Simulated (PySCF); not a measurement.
Molecule: `[GeH3][GeH3]`, Ge2H6.

Atoms are numbered as in `[GeH3:1][GeH3:2]`. Hydrogens are named by the atom that carries them.

Geometry PBE0-D3(BJ)/def2-SVP throughout; GIAO in PySCF, gas phase, one conformer, non-relativistic; equivalent atoms averaged; basis pcSseg-2.

Task: How do the shifts δ (against GeMe4, TMS at the same level) depend on the functional? (ppm; last column core-seconds on shared hosts with different chips, so compare them loosely; the GGAs took longer than the global hybrids here, which isn't the general rule, and the cause wasn't traced)

Result: 
```csv
functional,kind,Ge1/Ge2,H(Ge1)/H(Ge2),core-s
HF,Hartree–Fock,-282.0,3.41,16
LDA,LDA,-368.1,3.94,33
PBE,GGA,-343.6,3.74,36
BLYP,GGA,-340.1,3.72,33
BP86,GGA,-340.3,3.78,38
OPBE,GGA,-326.1,3.69,41
KT2,GGA,-337.7,3.68,42
KT3,GGA,-320.6,3.54,45
B97-D,GGA,-329.9,3.76,41
B3LYP,global hybrid,-327.5,3.65,16
PBE0,global hybrid,-326.6,3.66,21
mPW1PW91,global hybrid,-323.4,3.66,23
WP04,global hybrid,-279.8,3.27,26
B97-2,global hybrid,-319.2,3.64,26
BHandHLYP,global hybrid,-309.5,3.54,27
CAM-B3LYP,range-separated hybrid,-329.1,3.63,38
wB97X-D,range-separated hybrid,-323.5,3.61,28
LC-wPBE,range-separated hybrid,-323.5,3.57,36
```

Task: Which nucleus moves most, in ppm?

Result: Ge1/Ge2 (germanium bonded to Ge, 3 H): from -368.1 ppm with LDA to -279.8 ppm with WP04. The smallest spread is 0.67 ppm, at H(Ge1)/H(Ge2).

Relativistic effects, spin–orbit coupling among them, are left out; they matter for Ge and for the light atoms bonded to it.
